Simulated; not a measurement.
Ionisation ladder of carbon, from C to C5+. Each ion is in the ground configuration listed by NIST, and IE = E(next ion) - E(this ion), with E = 0 for the bare nucleus. Method: Dirac Kohn-Sham, relativistic LDA (MacDonald-Vosko exchange, VWN5 correlation), spin-unpolarised, spherical densities, finite nucleus; open shells fill j = l - 1/2 first; Fermi nuclear charge, rms radius 2.4702 fm; computed with a radial shooting solver on a logarithmic mesh with Libxc functionals.

species,configuration,E (hartree),"IE, Delta-SCF (eV)",-e(HOMO) (eV),HOMO,"IE, NIST (eV)",kind,error (eV)
C,[He] 2s2 2p2,-37.43460,10.992,5.420,2p1/2,11.260,exp.,-0.268
C+,[He] 2s2 2p1,-37.03065,24.272,17.130,2p1/2,24.383,exp.,-0.112
C2+,[He] 2s2,-36.13868,47.961,40.166,2s1/2,47.888,exp.,+0.074
C3+,[He] 2s1,-34.37614,63.382,55.859,2s1/2,64.494,exp.,-1.111
C4+,[He],-32.04687,395.95,354.65,1s1/2,392.09,theory,+3.9
C5+,1s1,-17.49591,476.09,437.55,1s1/2,489.99,theory,-13.9

Reference values: NIST Atomic Spectra Database (exp. = measured, semi-emp. = semi-empirical, theory = theoretical value adopted there). The ionisation energy per charge of the ion left behind rises most, in proportion, at C4+ ([He]), from 15.846 to 79.190 eV. Against the entries that are not theoretical the mean signed error is -1.1 % and the largest -2.4 %. Spin polarisation and multiplet splitting are left out, so open shells lie too high by an amount that depends on their filling.

Beside tabulated values, note that spin-unpolarised runs miss the spin-polarisation part of the exchange energy of open shells.

Time and hardware: 6 timed runs behind this needed 0.02 to 3.7 s of wall time each (median 0.03 s), on one thread (processor not recorded).
